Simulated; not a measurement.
Values are calculated unless marked as measured or tabulated.
Problem. Successive ionisation energies (eV) of one element, from differences of total energies of ions in their ground configurations, starting at charge 44: 2199.8, 2277.5, 2356.1, 2435.6, 2516.1, 2597.4, 2679.5, 3112.8, 3189.3, 3266.2, 3343.4, 3420.9, 3517.3, 3597.0, 3677.1, 3757.5, 3838.2, 4312.1, 4391.4, 4469.7, 4568.3, 4649.0. Code: a radial shooting solver on a logarithmic mesh with Libxc functionals. Model: scalar-relativistic Kohn-Sham, LDA (Slater exchange, VWN5 correlation), spin-polarised, spherical densities, finite nucleus; open shells are filled with parallel spins first (spin-orbit coupling, left out, can overturn this in heavy ions); Fermi nuclear charge, rms radius 5.82 fm (estimated from 0.836 A^(1/3) + 0.57 fm). Which element is it?

Solution. Berkelium (Z = 97). The first species listed is Bk44+ in [Kr] 4d10 4f7, the last Bk65+ in [Ar] 3d10 4s2 4p2.

Time and hardware: 23 timed runs behind this took 0.16 to 0.22 s of wall time each (median 0.2 s), on one thread (processor not recorded).
